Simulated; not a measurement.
Ho2+, 65 electrons, occupied as [Xe] 4f11 (the NIST ground configuration).

Calculated with a radial shooting solver on a logarithmic mesh with Libxc functionals: Dirac Kohn-Sham, PBEsol, spin-unpolarised, spherical densities, point nucleus; open shells fill j = l - 1/2 first.

Energy parts (eV):
part                      energy
total                 -343509.26
kinetic                378006.76
electron-nucleus      -847761.18
Hartree                133520.65
exchange-correlation    -7275.50

Orbitals (lengths in bohr, moments of r in powers of bohr):
orbital	occ.	eigenvalue (eV)	<r>	<r^2>
1s1/2	2	-55428.70	0.02074	0.0005884
2s1/2	2	-9277.958	0.08755	0.009113
2p1/2	2	-8831.489	0.07291	0.006584
2p3/2	4	-7975.020	0.08008	0.007806
3s1/2	2	-2082.567	0.2295	0.06033
3p1/2	2	-1887.274	0.2192	0.05591
3p3/2	4	-1708.411	0.2327	0.06282
3d3/2	4	-1373.539	0.2054	0.04963
3d5/2	6	-1334.447	0.2096	0.05154
4s1/2	2	-422.2642	0.5189	0.3043
4p1/2	2	-344.7706	0.5287	0.3185
4p3/2	4	-304.6031	0.5599	0.3569
4d3/2	4	-177.0574	0.5905	0.4052
4d5/2	6	-169.7735	0.6016	0.4205
5s1/2	2	-64.5723	1.276	1.835
5p1/2	2	-43.6804	1.437	2.349
5p3/2	4	-38.6094	1.542	2.705
4f5/2	6	-17.7458	0.8338	0.9436
4f7/2	5	-16.7669	0.8524	0.9930
6s1/2	0	-14.5036	3.350	12.56
5d3/2	0	-13.6502	2.408	6.829
5d5/2	0	-13.3015	2.466	7.154

The highest occupied level is 4f7/2 at -16.767 eV. For comparison, the ionisation energy in NIST's Atomic Spectra Database is 22.79 eV (semi-empirical). In exact Kohn-Sham theory the highest level is minus the ionisation energy, but local and semilocal functionals leave it too shallow, through self-interaction and a potential that decays too fast; potentials with the right tail come closer. Summed over all electrons, <r^2> = 37.69 bohr^2, which gives a Langevin (diamagnetic) susceptibility term of -29.8 x 10^-6 cm^3/mol.

Beside tabulated values, note that spin-unpolarised runs miss the spin-polarisation part of the exchange energy of open shells.

Time and hardware: the calculation behind this took 0.24 s of wall time on one thread (processor not recorded).
